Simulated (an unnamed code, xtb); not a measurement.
One start relaxed at several levels (xtb for GFN2-xTB, else the unnamed code in def2-TZVP; the unnamed code runs restricted): CH6F2Si2 (intended: SMILES FC(F)[SiH2][SiH3]), every atom displaced at random, sigma 0.45 A.

```xyz
11

F      1.9902    -1.4994     0.7248
C      0.6480    -2.3353     1.2651
F      1.2517    -1.8214     0.2011
Si    -0.7016     0.6474     0.7087
Si    -0.0846     1.5923    -1.6364
H     -0.6639    -2.4536     0.8921
H     -2.1943    -0.8360    -0.4439
H     -1.3108     0.5841     1.6737
H     -1.0127     2.6733    -0.8535
H      0.4152     1.3282    -2.8049
H      1.6631     2.1204     0.2734
```
Charge 0, spin multiplicity 1.

Bonds are judged by distance (1.2 times the sum of covalent radii, 1.32 for bridging hydrogen, 1.5 where pieces are held stiffly; atoms across a flat four-ring of two O, N, S or halogen bridges, and doubly bridged s-block atoms, are not joined).

```
level                                                       first stationary point  lowering from it (kcal/mol)                                                          final structure  point group   C–F bonds (Å)  Si–Si bonds (Å)  Si–H bonds (Å)  lowest mode (cm⁻¹)  rough cost (core-s, shared machine)
------------  --------------------------------------------------------------------  ---------------------------  -----------------------------------------------------------------------  -----------  --------------  ---------------  --------------  ------------------  -----------------------------------
GFN2-xTB                                                                   minimum                          0.0                                                               same bonds           C1           1.366            2.317  1.465 to 1.468                  31                                    -
PBE           very flat minimum (lowest mode 6 cm⁻¹; its symmetry is not resolved)                          0.0  separated H6Si2 + CF2 (closest contact F···H 3.4 Å), F[C]F.[SiH3][SiH3]           C1  1.318 to 1.319            2.348           1.497                   6                                  900
B3LYP (VWN5)  very flat minimum (lowest mode 1 cm⁻¹; its symmetry is not resolved)                          0.0  separated H6Si2 + CF2 (closest contact F···H 3.9 Å), F[C]F.[SiH3][SiH3]           C1           1.304            2.350           1.484                   1                                 1000
```

PBE: Another start of this set ends 56.6 kcal/mol lower at this level (the intended structure, SMILES FC(F)[SiH2][SiH3]; Cs).
PBE, B3LYP (VWN5): The multiplicity was held at 1; other spin states were not compared, and one may lie lower.
PBE, B3LYP (VWN5): Distances between the pieces and their soft modes are only loosely converged.
B3LYP (VWN5): Another start of this set ends 54.0 kcal/mol lower at this level (the intended structure, SMILES FC(F)[SiH2][SiH3]; Cs).
